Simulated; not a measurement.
Th79+, 11 electrons, occupied as [Ne] 3s1. All-electron calculation, Dirac Kohn-Sham, PBE, spin-unpolarised, spherical densities, finite nucleus; Fermi nuclear charge, rms radius 5.7848 fm. Program: a radial shooting solver on a logarithmic mesh with Libxc functionals.

Unscreened Slater integrals over Kohn-Sham orbitals (eV). Large and small components are both included.

F0(3s1/2,3s1/2): 174.46
F0(3s1/2,2p3/2): 226.57
G1(3s1/2,2p3/2): 23.899
F0(3s1/2,2p1/2): 234.95
G1(3s1/2,2p1/2): 24.533
F0(3s1/2,2s1/2): 226.49
G0(3s1/2,2s1/2): 22.953
F0(2p3/2,2p3/2): 439.81
F2(2p3/2,2p3/2): 209.16
F0(2p3/2,2p1/2): 478.59
G2(2p3/2,2p1/2): 198.79
F0(2p3/2,2s1/2): 430.48
G1(2p3/2,2s1/2): 243.95
F0(2p1/2,2p1/2): 534.21
F0(2p1/2,2s1/2): 467.98
G1(2p1/2,2s1/2): 231.87
F0(2s1/2,2s1/2): 429.00

Time and hardware: the calculation behind this took 0.03 s on one thread (processor not recorded).
